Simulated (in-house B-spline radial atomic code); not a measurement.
Orbital energies and mean radii along the 46-electron series, configuration [Kr] 4d10. The effective charge is n√(-2ε), a non-relativistic measure. Computed with a radial B-spline atomic code at the basis-set limit: non-relativistic Hartree-Fock, average of the configuration, point nuclei.

For ions that NIST doesn't list, the configuration is carried over from the isoelectronic series.

This level leaves out relativity, spin-orbit splitting included, which matters for heavy ions.

```tsv
ion	Z	energy of 3s (Eh)	mean radius of 3s (bohr)	energy of 4p (Eh)	mean radius of 4p (bohr)	energy of 4s (Eh)	mean radius of 4s (bohr)	energy of 4d (Eh)	mean radius of 4d (bohr)	effective charge of 3s
Md55+	101	-312.39	0.15219	-140.13	0.29504	-145.85	0.29936	-129.71	0.28293	74.986
No56+	102	-320.78	0.1505	-144.41	0.29126	-150.22	0.29564	-133.84	0.2791	75.988
Lr57+	103	-329.3	0.14885	-148.76	0.28759	-154.65	0.29201	-138.04	0.27538	76.989
Rf58+	104	-337.92	0.14724	-153.17	0.284	-159.14	0.28847	-142.3	0.27176	77.991
Db59+	105	?	?	?	?	?	?	?	?	?
Sg60+	106	-355.5	0.14411	-162.18	0.27709	-168.32	0.28165	-151.01	0.2648	79.994
Bh61+	107	?	?	?	?	?	?	?	?	?
Hs62+	108	-373.53	0.14111	-171.43	0.27052	-177.74	0.27514	-159.96	0.25819	81.997
Mt63+	109	-382.71	0.13966	-176.16	0.26735	-182.55	0.27199	-164.54	0.25501	82.998
Ds64+	110	?	?	?	?	?	?	?	?	?
Rg65+	111	-401.4	0.13684	-185.79	0.26123	-192.35	0.26592	-173.87	0.24888	85.001
Cn66+	112	-410.92	0.13547	-190.7	0.25827	-197.35	0.26299	-178.64	0.24593	86.003
Fl68+	114	-430.28	0.13282	-200.71	0.25255	-207.52	0.25731	-188.35	0.24023	88.006
Mc69+	115	-440.13	0.13153	-205.81	0.24979	-212.71	0.25456	-193.3	0.23748	89.007
Lv70+	116	-450.09	0.13027	-210.97	0.24709	-217.95	0.25187	-198.31	0.23479	90.009
Ts71+	117	-460.16	0.12903	-216.2	0.24444	-223.26	0.24924	-203.38	0.23216	91.01
Og72+	118	-470.34	0.12781	-221.49	0.24185	-228.63	0.24666	-208.52	0.22959	92.012
```

(1) Fill in the row of Db59+.

(2) Fill in the row of Bh61+.

(3) Fill in the row of Ds64+.

(4) How does the screening of 3s change?

## Answers

(1) energy of 3s (Eh): -346.65; mean radius of 3s (bohr): 0.14566; energy of 4p (Eh): -157.64; mean radius of 4p (bohr): 0.2805; energy of 4s (Eh): -163.7; mean radius of 4s (bohr): 0.28502; energy of 4d (Eh): -146.62; mean radius of 4d (bohr): 0.26823; effective charge of 3s: 78.992.

(2) energy of 3s (Eh): -364.46; mean radius of 3s (bohr): 0.14259; energy of 4p (Eh): -166.77; mean radius of 4p (bohr): 0.27377; energy of 4s (Eh): -173; mean radius of 4s (bohr): 0.27835; energy of 4d (Eh): -155.45; mean radius of 4d (bohr): 0.26145; effective charge of 3s: 80.995.

(3) energy of 3s (Eh): -392; mean radius of 3s (bohr): 0.13823; energy of 4p (Eh): -180.94; mean radius of 4p (bohr): 0.26425; energy of 4s (Eh): -187.42; mean radius of 4s (bohr): 0.26892; energy of 4d (Eh): -169.17; mean radius of 4d (bohr): 0.25191; effective charge of 3s: 84.

(4) Z less the effective charge goes from 26.01 at Z = 101 to 25.99 at Z = 118.

Time and hardware: 17 timed runs behind this needed 0.04 to 0.07 s of wall time each (median 0.06 s), on one thread (processor not recorded).
